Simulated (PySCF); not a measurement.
Ligands exchanged one at a time, In CH3-N(CH3)2. All species are isolated molecules in the gas phase. One relaxed conformer stands for each flexible species; it need not be the lowest. Strings in code marks are SMILES.

Quantity: redistribution energy (mixed species minus the weighted end members), in kcal/mol.

Level 1: B3LYP/LANL2DZ // B3LYP-D3(BJ)/def2-SVP (PySCF)
Level 2: BP86/6-31G* (LANL2DZ on In) // B3LYP-D3(BJ)/def2-SVP (PySCF)
Level 3: PBE/6-31G* (LANL2DZ on In) // B3LYP-D3(BJ)/def2-SVP (PySCF)
Level 4: HF/6-31G* (LANL2DZ on In) // B3LYP-D3(BJ)/def2-SVP (PySCF)

```json
[
 {"species": "1 of 3 CH3 replaced by N(CH3)2: `[CH3][In]([N](C)C)[CH3]` (C–N–In–C torsion 180°)", "level 1": "-4.97", "level 2": "-5.45", "level 3": "-5.55", "level 4": "-3.71"},
 {"species": "2 of 3 CH3 replaced by N(CH3)2: `C[N](C)[In]([CH3])[N](C)C` (C–N–In–N torsion 13°, N–In–N–C torsion 11°)", "level 1": "-4.22", "level 2": "-4.12", "level 3": "-4.11", "level 4": "-3.12"}
]
```
